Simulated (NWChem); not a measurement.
```csv
,SMILES,formula,geometry optimised at
A,[F][Mg][CH3],CH3FMg,PBE0/def2-SVP
B,[F][In]([Cl])[NH2],InNH2ClF,PBE0/def2-SVP
C,[NH2][Cd][GeH3],CdGeNH5,PBE0/def2-SVP
D,S[Te]F,HTeSF,PBE-D3(BJ)/def2-SVP
```

**Question.** Rank by static isotropic polarisability, lowest first, as NWChem gives it at Hartree-Fock/def2-SVPD; def2 core potentials past Kr. Flexible species stand in one conformer each, which need not be the lowest.

**Answer.** A (32.2 bohr³), B (48.5 bohr³), D (60.6 bohr³), C (72.1 bohr³)
